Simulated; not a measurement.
Species: the selenium ion Se4+. Configuration: [Ar] 3d10 4s2.

All-electron calculation, scalar-relativistic Kohn-Sham, PBE, spin-polarised, spherical densities, finite nucleus; Fermi nuclear charge, rms radius 4.14 fm. Program: a radial shooting solver on a logarithmic mesh with Libxc functionals.

Energy parts (hartree):
part                       energy
total                 -2426.11488
kinetic                2475.81781
electron-nucleus      -5792.16370
Hartree                 976.63362
exchange-correlation    -86.40261

Orbitals (lengths in bohr, moments of r in powers of bohr; r(90%) holds 90 % of the orbital's charge):
orbital  occ.  eigenvalue (hartree)  r(90%)       <r^4>   <1/r>     <r^2>
1s          2             -461.4900  0.0788  0.00001763   34.56  0.002616
2s          2             -60.97160   0.303    0.003545   7.633   0.04526
2p          6             -53.86239   0.279    0.002579   7.475   0.03584
3s          2              -9.73520   0.855      0.2283   2.490    0.3785
3p          6              -7.50972   0.900      0.2802   2.339    0.4060
3d         10              -3.83302    1.03      0.5062   2.044    0.4830
4s          2              -2.26827    2.31       12.12  0.8359     2.851
4p          0              -1.76664    2.63       20.21  0.7314     3.651

The highest occupied level is 4s at -61.723 eV. The electron density at the nucleus is 4.03e+04 e/bohr^3 (large components only). For comparison, the ionisation energy in NIST's Atomic Spectra Database is 68.3 eV (semi-empirical). In exact Kohn-Sham theory the highest level is minus the ionisation energy, but local and semilocal functionals leave it too shallow, through self-interaction and a potential that decays too fast; potentials with the right tail come closer. The density falls to 0.001 e/bohr^3 at r = 2.93 bohr. Summed over all electrons, <r^2> = 14.04 bohr^2, which gives a Langevin (diamagnetic) susceptibility term of -11.1 x 10^-6 cm^3/mol.

The calculation behind this took 0.24 s (wall time) on one thread (processor not recorded).
